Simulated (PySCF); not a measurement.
CH, charge +1, singlet, at a GFN2-xTB geometry (a state made from the parent by changing its charge); PBE0/def2-TZVP (PySCF).

PySCF was given this input:
```python
from pyscf import gto, scf, dft

mol = gto.M(
    atom='''
C    -0.00000000   -0.00000000   -0.17146200
H     0.00000000    0.00000000    1.02877202
''',
    basis='def2-tzvp',
    charge=1,
    verbose=4,
)

mf = dft.RKS(mol)
mf.xc = 'pbe0'
mf.grids.atom_grid = (99, 590)
mf.grids.prune = None
mf.kernel()
```

What the program printed (banner, timings and long lists left out):

```
PySCF version 2.14.0

[INPUT] verbose = 4
[INPUT] num. atoms = 2
[INPUT] num. electrons = 6
[INPUT] charge = 1
[INPUT] spin (= nelec alpha-beta = 2S) = 0
[INPUT] symmetry False subgroup None
[INPUT] Mole.unit = angstrom
[INPUT] Symbol           X                Y                Z      unit          X                Y                Z       unit  Magmom
[INPUT]  1 C      0.000000000000   0.000000000000  -0.171462000000 AA    0.000000000000   0.000000000000  -0.324016220770 Bohr   0.0
[INPUT]  2 H      0.000000000000   0.000000000000   1.028772020000 AA    0.000000000000   0.000000000000   1.944097362416 Bohr   0.0

nuclear repulsion = 2.64537016332865
number of shells = 15
number of NR pGTOs = 54
number of NR cGTOs = 37
basis = def2-tzvp
ecp = {}

******** <class 'pyscf.dft.rks.RKS'> ********
method = RKS
initial guess = minao
damping factor = 0
level_shift factor = 0
DIIS = <class 'pyscf.scf.diis.CDIIS'>
diis_start_cycle = 1
diis_space = 8
diis_damp = 0
SCF conv_tol = 1e-09
SCF conv_tol_grad = None
SCF max_cycles = 50
direct_scf = True
direct_scf_tol = 1e-13
XC library pyscf.dft.libxc version 7.1.2
    S. Lehtola, C. Steigemann, M. J. T. Oliveira, and M. A. L. Marques,  SoftwareX 7, 1–5 (2018)
XC functionals = pbe0
    C. Adamo and V. Barone,  J. Chem. Phys. 110, 6158 (1999)
    M. Ernzerhof and G. E. Scuseria,  J. Chem. Phys. 110, 5029 (1999)
radial grids:
    Treutler-Ahlrichs [JCP 102, 346 (1995); DOI:10.1063/1.469408] (M4) radial grids

becke partition: Becke, JCP 88, 2547 (1988); DOI:10.1063/1.454033
pruning grids: None
grids dens level: 3
symmetrized grids: False
atomic radii adjust function: <function treutler_atomic_radii_adjust>
User specified grid scheme (99, 590)
small_rho_cutoff = 0
Set gradient conv threshold to 3.16228e-05
Initial guess from minao.
tot grids = 116824
init E= -38.2574332706821
  HOMO = -0.280461816954091  LUMO = -0.146204318908869  gap/eV = 3.65333
cycle= 1 E= -37.9650500312895  delta_E= 0.292  |g|= 0.418  |ddm|= 0.873
  HOMO = -0.820839508010003  LUMO = -0.649382556342203  gap/eV = 4.66558
cycle= 2 E= -38.0173811498004  delta_E= -0.0523  |g|= 0.23  |ddm|= 0.694
  HOMO = -0.7292091002052  LUMO = -0.536668008014851  gap/eV = 5.23931
cycle= 3 E= -38.0327021327136  delta_E= -0.0153  |g|= 0.0111  |ddm|= 0.218
  HOMO = -0.72421847569364  LUMO = -0.529639789523014  gap/eV = 5.29476
cycle= 4 E= -38.0327386254901  delta_E= -3.65e-05  |g|= 0.00242  |ddm|= 0.0139
  HOMO = -0.723437930402735  LUMO = -0.528802931909092  gap/eV = 5.29629
cycle= 5 E= -38.0327404936976  delta_E= -1.87e-06  |g|= 0.000131  |ddm|= 0.00251
  HOMO = -0.723481072171722  LUMO = -0.528842162406071  gap/eV = 5.29639
cycle= 6 E= -38.0327405010363  delta_E= -7.34e-09  |g|= 8.51e-06  |ddm|= 0.000182
  HOMO = -0.72347965804142  LUMO = -0.528840495564045  gap/eV = 5.29640
cycle= 7 E= -38.0327405010616  delta_E= -2.54e-11  |g|= 4.54e-07  |ddm|= 1.08e-05
  HOMO = -0.723479554764562  LUMO = -0.528840372913318  gap/eV = 5.29640
Extra cycle  E= -38.0327405010617  delta_E= -1.21e-13  |g|= 9.28e-08  |ddm|= 8.62e-07
converged SCF energy = -38.0327405010617
```
